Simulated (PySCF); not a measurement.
Isomers of C7H19NSi, from PySCF 2.14.0, PBE0-D3(BJ)/def2-SVP geometry optimisation, gas phase. One conformer each, no zero-point energy, no frequencies.

Problem. Which is lower in electronic energy at this level?
A. `[CH3:1][SiH2:2][N:3]([CH:4]([CH3:5])[CH3:6])[CH:7]([CH3:8])[CH3:9]` with C1–Si2–N3–C4 102°, Si2–N3–C4–C5 71°, Si2–N3–C7–C8 -121°: A = 1325, B = 1132, C = 869.1 MHz, dipole 1.05 D
B. `[CH3:1][CH:2]([CH3:3])[Si@@H:4]([NH2:5])[C:6]([CH3:7])([CH3:8])[CH3:9]` with C1–C2–Si4–N5 -44°, C2–Si4–N5–H -39° and -174°: A = 1906, B = 876.5, C = 828.9 MHz, dipole 0.72 D

Solution. B. That is `CC(C)[Si@@H](N)C(C)(C)C`, 11.0 kcal/mol below the other.

```tsv
SMILES	mapped SMILES	E (Eh)	relative (kcal/mol)	relative (kJ/mol)	dipole (D)
CC(C)[Si@@H](N)C(C)(C)C	[CH3:1][CH:2]([CH3:3])[Si@@H:4]([NH2:5])[C:6]([CH3:7])([CH3:8])[CH3:9]	-621.63786	0.0	0.0	0.72
C[SiH2]N(C(C)C)C(C)C	[CH3:1][SiH2:2][N:3]([CH:4]([CH3:5])[CH3:6])[CH:7]([CH3:8])[CH3:9]	-621.62037	11.0	45.9	1.05
```

As drawn, the lower has an N–H bond, which the higher lacks.

Time and hardware: of two timed runs behind this (PBE0-D3(BJ)/def2-SVP geometry optimisation; inputs of 28 atoms), the shorter took 7.2 min of wall time and the longer 21 min, on one thread of Arm Neoverse N1. The hosts were shared with other jobs, which can slow a run.
